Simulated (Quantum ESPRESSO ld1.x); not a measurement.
Results of a calculation; reference values are marked as such.
Coherent X-ray form factor from a spherical all-electron density. Code: ld1.x of Quantum ESPRESSO 7.5. Model: non-relativistic Kohn-Sham, LDA (Slater exchange, Perdew-Zunger correlation), spin-unpolarised, spherical densities, point nucleus.

sin(theta)/lambda (1/angstrom),f0 (electrons)
0.05,98.287
0.1,94.461
0.15,89.994
0.2,85.220
0.25,80.316
0.3,75.533
0.4,66.952
0.5,59.833
0.6,53.900
0.8,44.671
1,38.059
1.25,31.948
1.5,26.926
2,19.078

The species is in the configuration that NIST lists as its ground one. Which atom or ion scatters so?

Answer. Neutral fermium, [Rn] 5f12 7s2. Extrapolating in s^2 from the first two rows gives f0(0) = 99.6, near the electron count 100; among species with that count, the fall with angle is slower the higher Z, and the table is that of Z = 100; from so few rows the species is fixed only to a neighbour or two.

The calculation behind this needed 0.79 s on one thread (processor not recorded).
